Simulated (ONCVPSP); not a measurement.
# PBE ONCV dataset for bismuth, scalar-relativistic all-electron reference.

ONCVPSP 4.0.1 was run on this input:

```
# ATOM AND REFERENCE CONFIGURATION
# atsym  z   nc   nv     iexc    psfile
  Bi 83.00   13    2        4      upf
#
#   n    l    f
    1    0    2.00
    2    0    2.00
    2    1    6.00
    3    0    2.00
    3    1    6.00
    3    2   10.00
    4    0    2.00
    4    1    6.00
    4    2   10.00
    4    3   14.00
    5    0    2.00
    5    1    6.00
    5    2   10.00
    6    0    1.50
    6    1    3.50
#
# PSEUDOPOTENTIAL AND OPTIMIZATION
# lmax
    2
#
#   l,   rc,      ep,       ncon, nbas, qcut
    0    2.00    0.00    4    9    4.10
    1    2.25    0.00    3    8    3.10
    2    2.05    0.03    4    7    4.40
#
# LOCAL POTENTIAL
# lloc, lpopt,  rc(5),   dvloc0
    4    5    1.40    0.00
#
# VANDERBILT-KLEINMAN-BYLANDER PROJECTORs
# l, nproj, debl
    0    3    3.00
    1    2    2.80
    2    2    3.60
#
# MODEL CORE CHARGE
# icmod, fcfact, rcfact
    1    0.60    0.00
#
# LOG DERIVATIVE ANALYSIS
# epsh1, epsh2, depsh
   -2.00    5.00    0.02
#
# OUTPUT GRID
# rlmax, drl
    6.00    0.01
#
# TEST CONFIGURATIONS
# ncnf
    4
# nvcnf
#   n    l    f
    2
    6    0    2.00
    6    1    3.00
#
    2
    6    0    2.00
    6    1    2.00
#
    2
    6    0    2.00
    6    1    1.00
#
    2
    6    0    0.00
    6    1    5.00
#
```

Command:

```bash
oncvpsp.x < Bi.dat > Bi.out
```

Resulting log (shortened: citation, most of the input echo, consistency checks and plot data are left out):

```
[... start of the log left out ...]
    4    0    2.00    -3.3210467E+01
    4    1    6.00    -2.5098289E+01
    4    2   10.00    -1.5837325E+01
    4    3   14.00    -5.6405691E+00
    5    0    2.00    -5.8314191E+00
    5    1    6.00    -3.5552209E+00
    5    2   10.00    -1.0254738E+00
    6    0    1.50    -5.5123838E-01
    6    1    3.50    -1.8058192E-01

Reference configufation results
  iterations    22
  all-electron total energy (Ha)   -2.15305872D+04

Begin loop to  construct optimized pseudo wave functions
and semi-local pseudopoentials for all angular momenta

   Wellstate for l =  0  n =  8
     eigenvalue =   2.4488
     asymptotic potential =   2.9488
     half-point radius =  3.6458

   Wellstate for l =  0  n =  9
     eigenvalue =   5.4488
     asymptotic potential =   5.9488
     half-point radius =  3.4129

Calculating optimized projector #   1

 for l=   0

    Fraction of norm inside rc  0.461422
    Optimizing pswf for qcut=   4.11 a_B^-1,  ecut=   8.43 Ha
    Residual kinetic energy error=  2.36D-04 Ha
 ERROR pspot:  first pseudo wave function has node,          program will stop
 ERROR pspot: try changing psp parameters for this l
```

The run stopped because the optimised pseudo-wave of the first projector has a node, so the radial equation cannot be inverted for a potential.

The run took about 0.36 s on one core of a shared server CPU.
